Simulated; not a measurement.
Species: the thorium ion Th3+. Configuration: [Rn] 5f1. Method: scalar-relativistic Kohn-Sham, XLYP, spin-unpolarised, spherical densities, point nucleus; computed with a radial shooting solver on a logarithmic mesh with Libxc functionals.

Unscreened Slater integrals over Kohn-Sham orbitals (eV). Empty in this configuration: 6d.

integral,value
"F0(5f,5f)",15.635
"F2(5f,5f)",7.6398
"F4(5f,5f)",4.9144
"F6(5f,5f)",3.5781
"F0(5f,6p)",13.954
"F2(5f,6p)",6.6662
"G2(5f,6p)",5.0949
"G4(5f,6p)",3.6567
"F0(5f,6s)",15.661
"G3(5f,6s)",5.4403
"F0(5f,5d)",19.090
"F2(5f,5d)",8.4508
"F4(5f,5d)",5.2657
"G1(5f,5d)",9.5518
"G3(5f,5d)",5.8489
"G5(5f,5d)",4.1519
"F0(5f,6d)",10.733
"F2(5f,6d)",4.1469
"F4(5f,6d)",2.3779
"G1(5f,6d)",3.0028
"G3(5f,6d)",2.1681
"G5(5f,6d)",1.6121
"F0(6p,6p)",13.060
"F2(6p,6p)",7.1688
"F0(6p,6s)",14.197
"G1(6p,6s)",8.9200
"F0(6p,5d)",15.887
"F2(6p,5d)",5.3559
"G1(6p,5d)",1.6527
"G3(6p,5d)",1.5605
"F0(6p,6d)",10.422
"F2(6p,6d)",5.0295
"G1(6p,6d)",5.4132
"G3(6p,6d)",3.4256
"F0(6s,6s)",15.861
"F0(6s,5d)",18.641
"G2(6s,5d)",3.3432
"F0(6s,6d)",10.869
"G2(6s,6d)",2.6686
"F0(5d,5d)",26.245
"F2(5d,5d)",13.919
"F4(5d,5d)",9.4620
"F0(5d,6d)",11.533
"F2(5d,6d)",2.6090
"F4(5d,6d)",1.1239
"G0(5d,6d)",0.48289
"G2(5d,6d)",0.63094
"G4(5d,6d)",0.53894
"F0(6d,6d)",9.0764
"F2(6d,6d)",4.9160
"F4(6d,6d)",3.3145

Derived for the open shells (J is the average intra-shell exchange parameter used in DFT+U). 5f: F4/F2 = 0.643, F6/F2 = 0.468, J = (286 F2 + 195 F4 + 250 F6)/6435 = 0.6275 eV.

The run behind this took 0.29 s of wall time on one thread (processor not recorded).
